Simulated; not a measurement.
Input (BHLYP/def2-TZVPD):

Input:
```yaml
crystal:
  periodic: [false, false, false]
  atoms:
    - {symbol: In, position_ang: [0.00000000, 0.00000000, 0.00000000]}
basis:
  gaussian:
    orbitals: def2-TZVPD
hamiltonian:
  xc: {name: BHLYP}
total_charge: -1
magnetization: {spin_polarized: true, initial_magnetization: 2}
scf: {lower_state_search: full}
```

Output:

```
Functional definition: BHLYP
integrals: 0.01 GiB planned
528 factors; their error is unknown
mean field: 0.16 GiB planned
mean field evaluation 1: about -5170.7687 eV, gradient 9.4e0 eV
mean field evaluation 2: about -5171.1354 eV, gradient 8.0e0 eV
mean field evaluation 4: about -5171.3475 eV, gradient 1.8e-1 eV
mean field evaluation 8: about -5171.4511 eV, gradient 2.5e-3 eV
mean field evaluation 16: about -5171.4511 eV, gradient 4.4e-6 eV
mean field evaluation 32: about -5170.4561 eV, gradient 1.3e0 eV
mean field -5171.45106151 eV, -190.0473211751 hartree, gradient 4.9e-6 eV, S^2 2.004043; 2 other end points of the search recorded, 0 dependent functions left out
reference -5171.45115063 eV, -190.0473244500 hartree; 12, 10 occupied and 44, 46 virtual orbitals, 528 factors
Total energy: -5171.45115063 eV, -190.0473244500 hartree
```
